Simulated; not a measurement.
Reactions of `C#CBP`.

Isolated molecules relaxed with PBE0-D4/def2-TZVP; ΔE leaves out vibrations. CCSD(T)/CBS adds triple-zeta CCSD(T) − MP2 to the extrapolated MP2 energy (def2 sets, frozen cores). This one scheme is used for every species. DFT in def2-TZVPP. For Se outer-core shells are correlated without core-valence functions, which leaves a few kJ/mol of doubt a bond. Scalar relativity is left out up to krypton. One conformer a species, not always the lowest.

```json
{"reaction": "`C#CBP` + NH₃ → `C#CBN` + PH₃", "B97M-V (kJ/mol)": "-102", "CCSD(T)/def2-SVP (kJ/mol)": "-132"}
{"reaction": "`C#CBP` + H₂S → `PBS` + `C#C`", "B97M-V (kJ/mol)": "-26", "CCSD(T)/def2-SVP (kJ/mol)": "-39"}
{"reaction": "`C#CBP` + `O[SiH2]O` → `O[SiH2]OP` + `BC#C`", "B97M-V (kJ/mol)": "54", "CCSD(T)/def2-SVP (kJ/mol)": "58"}
{"reaction": "`C#CBP` + H₂ → `BC#C` + PH₃", "B97M-V (kJ/mol)": "14", "CCSD(T)/def2-SVP (kJ/mol)": "3"}
{"reaction": "`C#CBP` + CH₄ → `CBP` + `C#C`", "B97M-V (kJ/mol)": "66", "CCSD(T)/def2-SVP (kJ/mol)": "58"}
{"reaction": "`C#CBP` + `[OH][AlH2]` → `[AlH2][O]P` + `BC#C`", "B97M-V (kJ/mol)": "48", "CCSD(T)/def2-SVP (kJ/mol)": "52"}
{"reaction": "`C#CBP` + `PS` → `PBSP` + `C#C`", "B97M-V (kJ/mol)": "-23", "CCSD(T)/def2-SVP (kJ/mol)": "-39"}
{"reaction": "`C#CBP` + H–F → `C#CBF` + PH₃", "B97M-V (kJ/mol)": "-111", "CCSD(T)/def2-SVP (kJ/mol)": "-136"}
{"reaction": "`C#CBP` + H₂Se → `P[SeH]` + `BC#C`", "B97M-V (kJ/mol)": "24", "CCSD(T)/def2-SVP (kJ/mol)": "32"}
{"reaction": "`C#CBP` + `C=N` → `C#CBN=C` + PH₃", "B97M-V (kJ/mol)": "-76", "CCSD(T)/def2-SVP (kJ/mol)": "-93"}
```

**Question.** Give the CCSD(T)/CBS values in the same order. (An estimate is asked.)

**Answer.** Computed: -110, -35, 47, 11, 55, 43, -35, -106, 14, -75 kJ/mol.

Largest T1 diagnostic: 0.017, for `C#CBP`.

Wall-clock times of runs on species here (2 to 9 atoms): CCSD(T)/def2-SVP single point (23 runs), 0.1 to 8.5 s each; PBE0-D4/def2-TZVPP single point (23 runs), 0.05 to 4.9 s each; B97M-V/def2-TZVPP single point (23 runs), 0.15 to 13 s each; CCSD(T)/def2-TZVPP single point (23 runs), 0.1 s to 2.1 min each; PBE0-D4/def2-TZVP relaxation (23 runs), 0.15 to 66 s each; PBE0-D4/def2-TZVP vibrational analysis (22 runs), 0.15 s to 3.9 min each. They ran on 2 to 4 threads of various AMD EPYC, Arm Neoverse and Intel Xeon processors (where recorded). Some hosts were shared, and the program was a development build.
